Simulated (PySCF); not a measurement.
Intended: F6Si2, charge -1, doublet, geometry from GFN2-xTB (a state made from the parent by changing its charge; the spin is typed, not shown lowest), B3LYP/6-31G run with PySCF.

Input for PySCF:
```python
from pyscf import gto, scf, dft

mol = gto.Mole()
mol.atom = '''
F 
Si 1 1.683555
F  2 1.633591 1 92.783137
F  2 1.633591 3 98.863090 1 93.255072
Si 2 2.264172 3 102.394150 1 -161.871712
F  5 1.633591 2 102.394149 3 77.888907
F  5 1.633591 6 98.863090 2 -104.873216
F  5 1.683555 7 92.783137 6 93.255072
'''
mol.basis = '6-31g'
mol.charge = -1
mol.verbose = 4
mol.build()

mf = dft.UKS(mol)
mf.xc = 'b3lyp'
mf.kernel()
```

The log (banner, timings and long lists left out):

```
Traceback (most recent call last):
  File "input.py", line 17, in <module>
  File "site-packages/pyscf/gto/mole.py", line 2604, in build
  File "site-packages/pyscf/gto/mole.py", line 2392, in nelec
RuntimeError: Electron number 83 and spin 0 are not consistent
Note mol.spin = 2S = Nalpha - Nbeta, not 2S+1
```

Question: Diagnose this run.

Answer: spin was left out for an open shell. The program stops before any SCF cycle: `RuntimeError: Electron number 83 and spin 0 are not consistent`. Mend: spin=1.
```diff
 mol.charge = -1
+mol.spin = 1
 mol.build()
```
The mended run converges to -1178.17188 Eh.
